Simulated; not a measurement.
Q: Pa+, 90 electrons, occupied as [Rn] 6d2 7s2 (not the ground configuration). Method: Dirac Kohn-Sham, PBE, spin-unpolarised, spherical densities, point nucleus; open shells fill j = l - 1/2 first; computed with a radial shooting solver on a logarithmic mesh with Libxc functionals. Some entries of the table are withheld. Estimate them.

| orbital | occ. | eigenvalue (Ry) | <r> (bohr) |
|---|---|---|---|
| 1s1/2 | 2 | -8291.373 | 0.01386 |
| 2s1/2 | 2 | (1) | 0.05744 |
| 2p1/2 | 2 | -1486.928 | 0.04660 |
| 2p3/2 | 4 | -1220.314 | 0.05670 |
| 3s1/2 | 2 | -388.9119 | 0.1495 |
| 3p1/2 | 2 | -363.5436 | 0.1406 |
| 3p3/2 | 4 | -302.2918 | 0.1588 |
| 3d3/2 | 4 | (2) | 0.1370 |
| 3d5/2 | 6 | (3) | 0.1424 |
| 4s1/2 | 2 | (4) | 0.3256 |
| 4p1/2 | 2 | -87.89946 | 0.3242 |
| 4p3/2 | 4 | -72.01916 | 0.3605 |
| 4d3/2 | 4 | -53.90861 | 0.3579 |
| 4d5/2 | 6 | -50.98119 | 0.3688 |
| 4f5/2 | 6 | -27.21115 | 0.3596 |
| 4f7/2 | 8 | -26.45631 | 0.3650 |
| 5s1/2 | 2 | -22.80346 | 0.6818 |
| 5p1/2 | 2 | -18.43345 | 0.7105 |
| 5p3/2 | 4 | -14.72261 | 0.7885 |
| 5d3/2 | 4 | -8.32425 | 0.8847 |
| 5d5/2 | 6 | -7.77052 | 0.9120 |
| 6s1/2 | 2 | -4.28905 | 1.476 |
| 6p1/2 | 2 | -2.98374 | 1.636 |
| 6p3/2 | 4 | -2.31328 | 1.845 |
| 6d3/2 | 2 | -0.81219 | 2.605 |
| 7s1/2 | 2 | -0.78690 | 3.553 |
| 6d5/2 | 0 | -0.75553 | 2.714 |

A: 
(1) 2s1/2 eigenvalue (Ry): -1542.962
(2) 3d3/2 eigenvalue (Ry): -262.1281
(3) 3d5/2 eigenvalue (Ry): -249.6383
(4) 4s1/2 eigenvalue (Ry): -99.27207

Cost: the calculation behind this took 0.27 s on one thread (processor not recorded).
